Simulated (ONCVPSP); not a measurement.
**Building the ONCV potential for Li (PBEsol, scalar-relativistic).**

lithium (Li), optimised norm-conserving Vanderbilt (ONCV), made with ONCVPSP 4.0.1 (PBEsol, scalar-relativistic). Core [He], reference 2s1. Waves: 2s: rc 2.55 bohr, ncon 4, nbas 7, qcut 2.5 1/bohr, 2 projectors, debl 0.6 Ha; p scattering state at 0.24 Ha: rc 2.55 bohr, ncon 3, nbas 7, qcut 3 1/bohr, 1 projector; d scattering state at 0.24 Ha: rc 2.60 bohr, ncon 5, nbas 9, qcut 3.2 1/bohr, 2 projectors, debl 2.3 Ha. Local part: polynomial inside 1.65 bohr (lpopt 5, dvloc0 -1 Ha). Core correction: none.

All-electron outer shells of the reference configuration (PBEsol, scalar-relativistic, ld1.x):

```csv
shell,level (eV),outermost node (bohr),outermost maximum (bohr)
1s,-51.37,–,0.36
2s,-2.82,0.84,3.16
```

(1) Estimate the cutoffs (Ha) at which the residual kinetic energy of the hardest occupied pseudo-wave falls to 1 and 0.1 mHa per electron.

(2) What does a ghost test show?

Answers

(1) 2.1 Ha and 3.9 Ha. The cutoffs count occupied waves only; projector 2 of the d channel, the hardest unoccupied one, needs 9 Ha at the loose tolerance.

(2) No bound ghost flagged; no localised positive-energy state flagged.

Its largest configuration-test error is +2.9 meV (2s0.5). 1 of 2 tests not solved or not reliable.

The ONCVPSP run behind this took 1.8 s of wall time on one thread (processor not recorded).
